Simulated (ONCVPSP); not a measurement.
**Building the ONCV potential for fermium (Fm) (PBE, fully relativistic).**

ONCVPSP 4.0.1 input, shortened (lines: element, Z, core and valence counts, functional; n l f; lmax; l rc ep ncon nbas qcut; lloc lpopt rc5 dvloc0; l nproj debl; icmod fcfact rcfact), PBE, fully relativistic:

```
  Fm 100.00   13    5        4      upf
    1    0    2.00
    2    0    2.00
    2    1    6.00
    3    0    2.00
    3    1    6.00
    3    2   10.00
    4    0    2.00
    4    1    6.00
    4    2   10.00
    4    3   14.00
    5    0    2.00
    5    1    6.00
    5    2   10.00
    5    3   12.00
    6    0    2.00
    6    1    6.00
    6    2    1.00
    7    0    1.00
    3
    0    1.95    0.00    4    8    4.80
    1    1.55    0.00    3    6    6.10
    2    3.25    0.00    3    7    2.50
    3    1.00    0.00    3    7   10.80
    3    5    1.00    0.00
    0    2    2.30
    1    2    2.50
    2    1    0.50
    3    0    1.60
    3    2.25    1.15
```

Open shells are filled in proportion to 2j + 1.

All-electron outer shells of the reference configuration (PBE, scalar-relativistic, ld1.x):

| shell | level (eV) | outermost node (bohr) | outermost maximum (bohr) |
| --- | --- | --- | --- |
| 5d | -136.65 | 0.37 | 0.68 |
| 6s | -60.18 | 0.66 | 1.14 |
| 6p | -25.05 | 0.76 | 1.39 |
| 5f | -5.11 | 0.37 | 0.82 |
| 7s | -4.26 | 1.50 | 3.18 |
| 6d | -0.72 | 0.91 | 2.45 |

Does this generation succeed?

No. ONCVPSP 4.0.1 stopped with "oncvpsp_r: lschvkbb convergence ERROR, n= 4 l= 3": the bound-state solver with the separable projectors failed.

The ONCVPSP run behind this lasted 2 s of wall time on one thread (processor not recorded).
